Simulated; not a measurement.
Reactions of C3H9BSi (`BC(=C)C[SiH3]`).

Computed with an electronic-structure code on PBE0-D4/def2-TZVP structures; ΔE is electronic, products minus reactants. CBS: MP2 limit from def2 TZ/QZ plus the TZ coupled-cluster correction, frozen cores. This one scheme is used for every species. Functionals use def2-TZVPP. def2 core potentials past Kr. For Br, I outer-core shells are correlated without core-valence functions, which leaves a few kJ/mol of doubt a bond. Scalar relativity is left out up to krypton. One conformer a species, not always the lowest.

```tsv
reaction	r2SCAN-D4 (kcal/mol)	CCSD/CBS(def2) (kcal/mol)	B2PLYP (kcal/mol)	HF/CBS(def2) (kcal/mol)
`BC(=C)C[SiH3]` + H₂ → `C=CC[SiH3]` + BH₃	3.6	0.7	1.1	-5.1
`BC(=C)C[SiH3]` + H₂S → `BC(=C)S` + `C[SiH3]`	-2.3	-0.1	-1.7	-0.3
`BC(=C)C[SiH3]` + `[SiH3][SiH3]` → `[SiH3][SiH2][SiH3]` + `BC(=C)C`	-3.9	-2.7	-2.7	-2.0
`BC(=C)C[SiH3]` + `CO[SiH](O)Cl` → `CO[SiH](Cl)O[SiH3]` + `BC(=C)C`	-24.9	-26.7	-26.8	-32.7
`BC(=C)C[SiH3]` + `C[SiH](O)Br` → `BO[SiH](C)Br` + `C=CC[SiH3]`	-27.1	-27.7	-28.2	-30.5
`BC(=C)C[SiH3]` + H–F → `C=C(F)C[SiH3]` + BH₃	18.7	21.8	19.3	14.9
`BC(=C)C[SiH3]` + HI → `BC(=C)CI` + SiH₄	8.6	7.5	7.3	7.7
`BC(=C)C[SiH3]` + H₂ → `BC(=C)C` + SiH₄	-5.4	-6.9	-7.8	-13.0
`BC(=C)C[SiH3]` + `O[SiH2]F` → `BC(=C)O[SiH2]F` + `C[SiH3]`	5.3	8.3	6.4	5.6
`BC(=C)C[SiH3]` + `CC(N)=O` → `BNC(C)=O` + `C=CC[SiH3]`	-22.0	-23.1	-23.1	-24.0
```

(1) Give the CCSD(T)/CBS values in the same order. (Best estimate.)

Largest T1 diagnostic: 0.015, for `BNC(C)=O`.

Results:

(1) The calculation gave: 2.3, -0.4, -2.7, -25.7, -27.1, 22.7, 7.0, -5.6, 8.3, -22.8 kcal/mol.

Wall-clock times of runs on species here (2 to 14 atoms): PBE0-D4/def2-TZVPP single point (23 runs), 0.05 to 11 s each on 2 to 4 threads, plus one NVIDIA H100 GPU for one of the runs; PBE0-D4/def2-TZVP vibrational analysis (16 runs), 0.15 s to 3.2 min each on 2 to 4 threads. They ran on various AMD EPYC, Arm Neoverse and Intel Xeon processors (where recorded). Some hosts and some GPUs were shared, and the program was a development build.
